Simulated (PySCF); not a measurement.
C5H16BN, singlet, geometry from GFN2-xTB, with bond 16-11 at 1.8 times its length; CASSCF(8,9)/STO-3G in PySCF.

PySCF was given this input:
```python
from pyscf import gto, scf, mcscf
import numpy

mol = gto.Mole()
mol.atom = '''
    B     0.39806779    0.96194009    0.30503974
    H     1.51366231    1.18838979   -0.06308183
    C     0.28872640    0.90631198    1.92631091
    H     0.36584150    1.92057234    2.31328801
    H     1.08462072    0.33981125    2.40932564
    H    -0.66066939    0.51645194    2.29560194
    C    -0.68422589    2.00981140   -0.30624358
    H    -0.37559475    3.02020734   -0.04437438
    H    -1.68682300    1.88468597    0.10230767
    H    -0.77086111    1.99794940   -1.39352620
    C     0.43311904   -0.59781461   -1.75037581
    N     0.09137220   -0.58329979   -0.33009284
    C    -1.31104277   -0.95703003   -0.17506587
    C     0.92620441   -1.56629924    0.35569441
    H     0.25094233   -1.58515519   -2.18569205
    H     2.32082822   -0.13247175   -1.97230755
    H    -0.16373079    0.13979721   -2.27923468
    H    -1.58723596   -0.90344244    0.87474071
    H    -1.48695639   -1.97354484   -0.54041098
    H    -1.93680800   -0.26588490   -0.73261372
    H     0.82950317   -2.55214302   -0.10975704
    H     1.96517079   -1.24839158    0.31237638
    H     0.63046083   -1.63649145    1.39825244
'''
mol.basis = 'sto-3g'
mol.verbose = 4
mol.build()

mf = scf.RHF(mol)
mf.kernel()
mc = mcscf.CASSCF(mf, 9, 8)
mc.fix_spin_(ss=0.0)
mc.kernel()
occ = numpy.linalg.eigvalsh(mc.fcisolver.make_rdm1(mc.ci, mc.ncas, mc.nelecas))[::-1]
ss = mc.fcisolver.spin_square(mc.ci, mc.ncas, mc.nelecas)[0]
print('natural occupations', occ.round(4), ' <S^2>', round(ss, 4))
```

Problem. What does PySCF print? Leave out banner, timings and long lists.

Solution. 
```
PySCF version 2.14.0

[INPUT] verbose = 4
[INPUT] num. atoms = 23
[INPUT] num. electrons = 58
[INPUT] charge = 0
[INPUT] spin (= nelec alpha-beta = 2S) = 0
[INPUT] symmetry False subgroup None
[INPUT] Mole.unit = angstrom
[INPUT] Symbol           X                Y                Z      unit          X                Y                Z       unit  Magmom
[INPUT]  1 B      0.398067790000   0.961940090000   0.305039740000 AA    0.752239102111   1.817803318339   0.576441565709 Bohr   0.0
[INPUT]  2 H      1.513662310000   1.188389790000  -0.063081830000 AA    2.860407210976   2.245731232329  -0.119207382136 Bohr   0.0
[INPUT]  3 C      0.288726400000   0.906311980000   1.926310910000 AA    0.545613820932   1.712681425612   3.640200050662 Bohr   0.0
[INPUT]  4 H      0.365841500000   1.920572340000   2.313288010000 AA    0.691340240000   3.629355725015   4.371480786140 Bohr   0.0
[INPUT]  5 H      1.084620720000   0.339811250000   2.409325640000 AA    2.049636109829   0.642150196546   4.552965604492 Bohr   0.0
[INPUT]  6 H     -0.660669390000   0.516451940000   2.295601940000 AA   -1.248484205983   0.975952723100   4.338058957620 Bohr   0.0
[INPUT]  7 C     -0.684225890000   2.009811400000  -0.306243580000 AA   -1.292999539437   3.797993108029  -0.578716493606 Bohr   0.0
[INPUT]  8 H     -0.375594750000   3.020207340000  -0.044374380000 AA   -0.709771211324   5.707364712001  -0.083855425147 Bohr   0.0
[INPUT]  9 H     -1.686823000000   1.884685970000   0.102307670000 AA   -3.187633490617   3.561540314110   0.193333476742 Bohr   0.0
[INPUT] 10 H     -0.770861110000   1.997949400000  -1.393526200000 AA   -1.456716377978   3.775577176739  -2.633382865406 Bohr   0.0
[INPUT] 11 C      0.433119040000  -0.597814610000  -1.750375810000 AA    0.818476364935  -1.129705886164  -3.307730895964 Bohr   0.0
[INPUT] 12 N      0.091372200000  -0.583299790000  -0.330092840000 AA    0.172668433399  -1.102276851616  -0.623785063280 Bohr   0.0
[INPUT] 13 C     -1.311042770000  -0.957030030000  -0.175065870000 AA   -2.477511772891  -1.808524649684  -0.330826548059 Bohr   0.0
[INPUT] 14 C      0.926204410000  -1.566299240000   0.355694410000 AA    1.750272670264  -2.959876592714   0.672165018939 Bohr   0.0
[INPUT] 15 H      0.250942330000  -1.585155190000  -2.185692050000 AA    0.474212276760  -2.995509174033  -4.130359367139 Bohr   0.0
[INPUT] 16 H      2.320828220000  -0.132471750000  -1.972307550000 AA    4.385729717962  -0.250335326742  -3.727121102912 Bohr   0.0
[INPUT] 17 H     -0.163730790000   0.139797210000  -2.279234680000 AA   -0.309406351259   0.264178439878  -4.307129318811 Bohr   0.0
[INPUT] 18 H     -1.587235960000  -0.903442440000   0.874740710000 AA   -2.999441259461  -1.707258780909   1.653020371908 Bohr   0.0
[INPUT] 19 H     -1.486956390000  -1.973544840000  -0.540410980000 AA   -2.809940336272  -3.729459242149  -1.021228746908 Bohr   0.0
[INPUT] 20 H     -1.936808000000  -0.265884900000  -0.732613720000 AA   -3.660036675867  -0.502449641657  -1.384439285899 Bohr   0.0
[INPUT] 21 H      0.829503170000  -2.552143020000  -0.109757040000 AA    1.567533810759  -4.822851338520  -0.207410745843 Bohr   0.0
[INPUT] 22 H      1.965170790000  -1.248391580000   0.312376380000 AA    3.713634581095  -2.359118182413   0.590305805983 Bohr   0.0
[INPUT] 23 H      0.630460830000  -1.636491450000   1.398252440000 AA    1.191398300966  -3.092520645692   2.642314164605 Bohr   0.0

nuclear repulsion = 342.468710778064
number of shells = 37
number of NR pGTOs = 153
number of NR cGTOs = 51
basis = sto-3g
ecp = {}

******** <class 'pyscf.scf.hf.RHF'> ********
method = RHF
initial guess = minao
damping factor = 0
level_shift factor = 0
DIIS = <class 'pyscf.scf.diis.CDIIS'>
diis_start_cycle = 1
diis_space = 8
diis_damp = 0
SCF conv_tol = 1e-09
SCF conv_tol_grad = None
SCF max_cycles = 50
direct_scf = True
direct_scf_tol = 1e-13
Set gradient conv threshold to 3.16228e-05
Initial guess from minao.
init E= -275.248951404102
  HOMO = -0.224595072575467  LUMO = 0.0580265552570295  gap/eV = 7.69053
cycle= 1 E= -274.192254489245  delta_E= 1.06  |g|= 0.434  |ddm|= 5.29
  HOMO = -0.281496378117367  LUMO = 0.171608374626039  gap/eV = 12.32961
cycle= 2 E= -274.264762956048  delta_E= -0.0725  |g|= 0.157  |ddm|= 0.816
  HOMO = -0.3078474879442  LUMO = 0.183644246712029  gap/eV = 13.37417
cycle= 3 E= -274.273396750434  delta_E= -0.00863  |g|= 0.0487  |ddm|= 0.274
  HOMO = -0.319452497330998  LUMO = 0.175709441284136  gap/eV = 13.47404
cycle= 4 E= -274.2744121106  delta_E= -0.00102  |g|= 0.00837  |ddm|= 0.085
  HOMO = -0.317221534702594  LUMO = 0.177522376774877  gap/eV = 13.46267
cycle= 5 E= -274.274445751499  delta_E= -3.36e-05  |g|= 0.00187  |ddm|= 0.0163
  HOMO = -0.316963146900007  LUMO = 0.177813490457096  gap/eV = 13.46356
cycle= 6 E= -274.274447548778  delta_E= -1.8e-06  |g|= 0.000535  |ddm|= 0.00346
  HOMO = -0.317020389720953  LUMO = 0.177908277700339  gap/eV = 13.46770
cycle= 7 E= -274.274447728769  delta_E= -1.8e-07  |g|= 0.000121  |ddm|= 0.00125
  HOMO = -0.317037225341061  LUMO = 0.177909540708317  gap/eV = 13.46819
cycle= 8 E= -274.274447737413  delta_E= -8.64e-09  |g|= 1.99e-05  |ddm|= 0.000287
  HOMO = -0.317034570310887  LUMO = 0.177910940691671  gap/eV = 13.46815
cycle= 9 E= -274.274447737636  delta_E= -2.23e-10  |g|= 3.84e-06  |ddm|= 4.53e-05
  HOMO = -0.317034316093569  LUMO = 0.177911602304305  gap/eV = 13.46816
Extra cycle  E= -274.274447737645  delta_E= -8.19e-12  |g|= 1.39e-06  |ddm|= 7.26e-06
converged SCF energy = -274.274447737645

******** <class 'pyscf.mcscf.mc1step.CASSCF'> ********
CAS (4e+4e, 9o), ncore = 25, nvir = 17
max_cycle_macro = 50
max_cycle_micro = 4
conv_tol = 1e-07
conv_tol_grad = None
orbital rotation max_stepsize = 0.02
orbital rotation threshold for CI restart = 0.01
augmented hessian ah_max_cycle = 30
augmented hessian ah_conv_tol = 1e-12
augmented hessian ah_linear dependence = 1e-14
augmented hessian ah_level shift = 1e-08
augmented hessian ah_start_tol = 2.5
augmented hessian ah_start_cycle = 3
augmented hessian ah_grad_trust_region = 3
kf_trust_region = 3
kf_interval = 4
ci_response_space = 4
ci_grad_trust_region = 3
with_dep4 0
natorb = False
canonicalization = True
sorting_mo_energy = False
ao2mo_level = 2
internal_rotation = False
******** <class 'pyscf.fci.addons.SpinPenaltyFCISolver'> ********
max. cycles = 50
conv_tol = 1e-08
davidson only = True
linear dependence = 1e-12
level shift = 0.001
max iter space = 12
nroots = 1
pspace_size = 400
spin = None
CASCI E = -274.355458955150  S^2 = 0.0000000
Set conv_tol_grad to 0.000316228
macro iter   1 ( 21 JK    4 micro), CASSCF E = -274.366923169850  dE = -1.14642147e-02  S^2 = 0.0000000
               |grad[o]|=0.0493  |grad[c]|=0.0376  |ddm|=0.0495  |maxRot[o]|=0.277
macro iter   2 ( 21 JK    4 micro), CASSCF E = -274.375906377106  dE = -8.98320726e-03  S^2 = 0.0000000
               |grad[o]|=0.0235  |grad[c]|=0.0237  |ddm|=0.0379  |maxRot[o]|=0.249
macro iter   3 ( 21 JK    4 micro), CASSCF E = -274.390535576312  dE = -1.46291992e-02  S^2 = 0.0000000
               |grad[o]|=0.0202  |grad[c]|=0.185  |ddm|=0.0735  |maxRot[o]|=0.265
macro iter   4 ( 21 JK    4 micro), CASSCF E = -274.407216274736  dE = -1.66806984e-02  S^2 = 0.0000000
               |grad[o]|=0.0322  |grad[c]|=0.0336  |ddm|=0.0184  |maxRot[o]|=0.174
macro iter   5 ( 21 JK    4 micro), CASSCF E = -274.410146854447  dE = -2.93057971e-03  S^2 = 0.0000000
               |grad[o]|=0.0241  |grad[c]|=0.0206  |ddm|=0.00784  |maxRot[o]|=0.0939
macro iter   6 ( 21 JK    4 micro), CASSCF E = -274.412236444901  dE = -2.08959045e-03  S^2 = 0.0000000
               |grad[o]|=0.0182  |grad[c]|=0.0171  |ddm|=0.00761  |maxRot[o]|=0.0544
macro iter   7 ( 21 JK    4 micro), CASSCF E = -274.411285483746  dE =  9.50961156e-04  S^2 = 0.0000000
               |grad[o]|=0.0164  |grad[c]|=0.0159  |ddm|=0.00488  |maxRot[o]|=0.0441
macro iter   8 ( 21 JK    4 micro), CASSCF E = -274.414986878823  dE = -3.70139508e-03  S^2 = 0.0000000
               |grad[o]|=0.0172  |grad[c]|=0.00519  |ddm|=0.00536  |maxRot[o]|=0.0479
macro iter   9 ( 12 JK    3 micro), CASSCF E = -274.418745630460  dE = -3.75875164e-03  S^2 = 0.0000000
               |grad[o]|=0.0136  |grad[c]|=0.00726  |ddm|=0.00376  |maxRot[o]|=0.0819
macro iter  10 ( 20 JK    4 micro), CASSCF E = -274.419146219947  dE = -4.00589487e-04  S^2 = 0.0000000
               |grad[o]|=0.00753  |grad[c]|=0.0108  |ddm|=0.000962  |maxRot[o]|=0.0192
macro iter  11 ( 21 JK    4 micro), CASSCF E = -274.419161292595  dE = -1.50726480e-05  S^2 = 0.0000000
               |grad[o]|=0.0066  |grad[c]|=0.0111  |ddm|=0.000821  |maxRot[o]|=0.017
macro iter  12 ( 18 JK    4 micro), CASSCF E = -274.419574634343  dE = -4.13341748e-04  S^2 = 0.0000000
               |grad[o]|=0.00631  |grad[c]|=0.00867  |ddm|=0.000916  |maxRot[o]|=0.0185
macro iter  13 ( 17 JK    4 micro), CASSCF E = -274.419508147433  dE =  6.64869103e-05  S^2 = 0.0000000
               |grad[o]|=0.00493  |grad[c]|=0.00995  |ddm|=0.000958  |maxRot[o]|=0.0111
macro iter  14 ( 21 JK    4 micro), CASSCF E = -274.420207061934  dE = -6.98914501e-04  S^2 = 0.0000000
               |grad[o]|=0.00506  |grad[c]|=0.00251  |ddm|=0.000754  |maxRot[o]|=0.0443
macro iter  15 ( 14 JK    4 micro), CASSCF E = -274.420321526608  dE = -1.14464674e-04  S^2 = 0.0000000
               |grad[o]|=0.00191  |grad[c]|=0.00284  |ddm|=0.000975  |maxRot[o]|=0.0225
macro iter  16 ( 18 JK    4 micro), CASSCF E = -274.420353696954  dE = -3.21703461e-05  S^2 = 0.0000000
               |grad[o]|=0.00093  |grad[c]|=0.00109  |ddm|=0.000571  |maxRot[o]|=0.0137
macro iter  17 ( 10 JK    2 micro), CASSCF E = -274.420357969810  dE = -4.27285579e-06  S^2 = 0.0000000
               |grad[o]|=0.00028  |grad[c]|=0.000886  |ddm|=0.000307  |maxRot[o]|=0.00546
macro iter  18 (  4 JK    1 micro), CASSCF E = -274.420358789952  dE = -8.20142645e-07  S^2 = 0.0000000
               |grad[o]|=0.000125  |grad[c]|=0.000815  |ddm|=0.000119  |maxRot[o]|=0.00271
macro iter  19 (  4 JK    1 micro), CASSCF E = -274.420359359648  dE = -5.69696226e-07  S^2 = 0.0000000
               |grad[o]|=0.0001  |grad[c]|=0.000686  |ddm|=9.85e-05  |maxRot[o]|=0.00228
macro iter  20 (  4 JK    1 micro), CASSCF E = -274.420359768431  dE = -4.08782739e-07  S^2 = 0.0000000
               |grad[o]|=8.71e-05  |grad[c]|=0.000584  |ddm|=8.33e-05  |maxRot[o]|=0.00203
macro iter  21 (  4 JK    1 micro), CASSCF E = -274.420360064422  dE = -2.95991242e-07  S^2 = 0.0000000
               |grad[o]|=7.07e-05  |grad[c]|=0.000498  |ddm|=7.12e-05  |maxRot[o]|=0.00164
macro iter  22 (  4 JK    1 micro), CASSCF E = -274.420360281329  dE = -2.16906471e-07  S^2 = 0.0000000
               |grad[o]|=6.28e-05  |grad[c]|=0.000427  |ddm|=6.13e-05  |maxRot[o]|=0.00147
macro iter  23 (  3 JK    1 micro), CASSCF E = -274.420360436878  dE = -1.55549571e-07  S^2 = 0.0000000
               |grad[o]|=5.22e-05  |grad[c]|=0.000359  |ddm|=5.22e-05  |maxRot[o]|=0.00119
macro iter  24 (  3 JK    1 micro), CASSCF E = -274.420360557183  dE = -1.20304492e-07  S^2 = 0.0000000
               |grad[o]|=5.01e-05  |grad[c]|=0.000318  |ddm|=4.56e-05  |maxRot[o]|=0.00106
macro iter  25 (  3 JK    1 micro), CASSCF E = -274.420360646999  dE = -8.98161829e-08  S^2 = 0.0000000
               |grad[o]|=3.94e-05  |grad[c]|=0.000276  |ddm|=3.98e-05  |maxRot[o]|=0.000937
1-step CASSCF converged in  25 macro (348 JK  73 micro) steps
CASSCF canonicalization
Density matrix diagonal elements [1.97985431 1.84331024 1.97321267 1.86546344 0.2768163  0.01175176
 0.01216251 0.02163276 0.01579601]
CASSCF energy = -274.420360646999
CASCI E = -274.420360646999  E(CI) = -16.0402917809849  S^2 = 0.0000000
natural occupations [1.9850e+00 1.9791e+00 1.9755e+00 1.7229e+00 2.7730e-01 2.3400e-02
 2.1200e-02 1.3800e-02 1.9000e-03]  <S^2> 0.0
```
